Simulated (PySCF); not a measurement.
## AlAt from Hartree–Fock to correlated methods

State: ¹Σ⁺ (singlet), closed shell. Set-up: PySCF, scalar-relativistic core potentials, basis sets Al def2-SVPD, At def2-SVPD with ECP60. De refers to Al + At in their high-spin ground configurations, without counterpoise correction. A positive dipole means Al(−)At(+).

| Level | Re (Å) | ωe (cm⁻¹) | De (eV) | μ (D) | CPU s a point (SCF and correlation, without the integrals) |
| --- | --- | --- | --- | --- | --- |
| RHF | 2.680 | 277 | 2.58 | -2.23 | 0.086 |
| RHF-MP2 | 2.660 | 286 | 3.54 | n/a | 0.14 |
| RHF-SCS-MP2 | 2.667 | 283 | 3.41 | n/a | n/a |
| RHF-CCSD | 2.664 | 285 | 3.33 | n/a | n/a |
| RHF-CCSD(T) | 2.663 | 285 | 3.42 | n/a | 2.1 |
| LDA | 2.637 | 290 | 4.28 | -1.62 | 0.44 |
| PBE | 2.671 | 280 | 3.76 | -1.64 | 0.68 |
| TPSS | 2.667 | 281 | 3.66 | -1.51 | 1 |
| r²SCAN | 2.655 | 286 | 3.67 | -1.50 | 0.95 |
| TPSSh | 2.660 | 284 | 3.63 | -1.56 | 1.1 |
| PBE0 | 2.651 | 288 | 3.65 | -1.72 | 1.2 |
| HSE06 | 2.659 | 285 | 3.66 | -1.77 | 0.91 |

The bond length runs from 2.637 Å (LDA) to 2.680 Å (RHF). De spans 2.58 eV (RHF, mean field) to 4.28 eV (LDA, local density). Correlation at CCSD(T) changes the Hartree–Fock bond energy by +0.84 eV; the triples alone change it by +0.09 eV.

Correlated steps freeze 9 core orbitals. Correlated levels converge slowly with the basis: in double zeta they bind strong bonds too weakly, by up to about 1 eV, and carry superposition errors of some tenths. These are scalar-relativistic numbers at best; spin–orbit coupling would shift them, the dissociation energy most. Where the molecule has an RHF reference, its open-shell atoms are computed with UHF.

The whole job (state search and all levels along the bond) took about 1.9 min on 1 thread of Arm Neoverse V2 (shared host), peak memory 0.76 GiB.
